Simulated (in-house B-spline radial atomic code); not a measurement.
Ionisation energies along the 39-electron series, configuration 1s2 2s2 2p6 3s2 3p6 3d10 4s2 4p6 4d3/2(3), as differences of self-consistent energies. Dirac energy differences include first-order Breit, QED and recoil terms. NIST's values go from ground level to ground level; the uncertainty of those that are theory runs from under 0.1 % in few-electron ions to several per cent in heavy many-electron ones. Computed with a radial B-spline atomic code at the basis-set limit: Dirac-Hartree-Fock, jj configuration that fills j = l - 1/2 first, finite nuclei.

For ions that NIST doesn't list, the configuration is carried over from the isoelectronic series.

A number in brackets counts the electrons of a j subshell.

```csv
ion,configuration after,ionisation energy (eV),IE/(q+1)² (eV),-ε less Coulomb ΔSCF (eV),Breit and QED recoil part (eV)
Rg72+,[Kr] 4d3/2(2),5542.8,1.0401,1.1821,-6.3259
Cn73+,[Kr] 4d3/2(2),?,?,?,?
Fl75+,[Kr] 4d3/2(2),5985.5,1.0363,1.1951,-7.0884
Mc76+,[Kr] 4d3/2(2),?,?,?,?
Lv77+,[Kr] 4d3/2(2),6290.7,1.034,1.2038,-7.6277
Ts78+,[Kr] 4d3/2(2),6446.4,1.0329,1.2081,-7.9068
Og79+,[Kr] 4d3/2(2),6604.1,1.0319,1.2125,-8.1922
```

Fill in the row of Cn73+.

ionisation energy (eV): 5688.4; IE/(q+1)² (eV): 1.0388; -ε less Coulomb ΔSCF (eV): 1.1864; Breit and QED recoil part (eV): -6.5739.

Fill in the row of Mc76+.

ionisation energy (eV): 6137.1; IE/(q+1)² (eV): 1.0351; -ε less Coulomb ΔSCF (eV): 1.1994; Breit and QED recoil part (eV): -7.3549.

Time and hardware: 14 timed runs behind this needed 0.32 to 0.91 s of wall time each (median 0.44 s), on one thread (processor not recorded).
